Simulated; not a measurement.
Program: an electronic-structure code.

The input (input.yaml):

```yaml
crystal:
  periodic: [false, false, false]
  atoms:
    - { symbol: Si, position_ang: [0.009019, -0.073301, 0.014227] }
    - { symbol: C, position_ang: [0.037151, -0.030842, 1.847948] }
    - { symbol: H, position_ang: [-0.906227, -0.136626, 2.367601] }
    - { symbol: H, position_ang: [0.631753, -0.841084, 2.244767] }
    - { symbol: H, position_ang: [0.495466, 0.919045, 2.096797] }
    - { symbol: Cl, position_ang: [2.027063, 0.089135, -0.694896] }
    - { symbol: Cl, position_ang: [-1.144994, 1.583643, -0.755549] }
    - { symbol: Cl, position_ang: [-0.882037, -1.931854, -0.680378] }
basis:
  gaussian: { orbitals: "6-31G" }
hamiltonian:
  xc: pbe0
  dispersion: d4
md:
  timestep: 3.0
  n_steps: 25
  ensemble: nve
  temperature: 300.0
  initial_velocities: maxwell_boltzmann
  seed: 821546
  temperature_schedule: [{ n_steps: 10, end_temperature: 100.0 }]
```

Launched with:

```bash
$ dft run input.yaml --threads 1 --pin off --max-ram 2048MiB --backend cpu --events-out ev --progress --plain --runs-dir out
```

Problem. Does this input run?

Solution. The program refused the input.

```
Error: invalid value for `md.temperature_schedule`: only applies to ensemble: nvt_langevin, nvt_nose_hoover or npt_langevin, whose set-point it moves — drop it or switch ensemble
```

The PBE0-D4/6-31G dynamics run behind this (8 atoms in its input) lasted 0.03 s of wall time on one thread of AMD EPYC 7B13 (Zen 3). The host was shared, so the time is rough. The program was a development build.
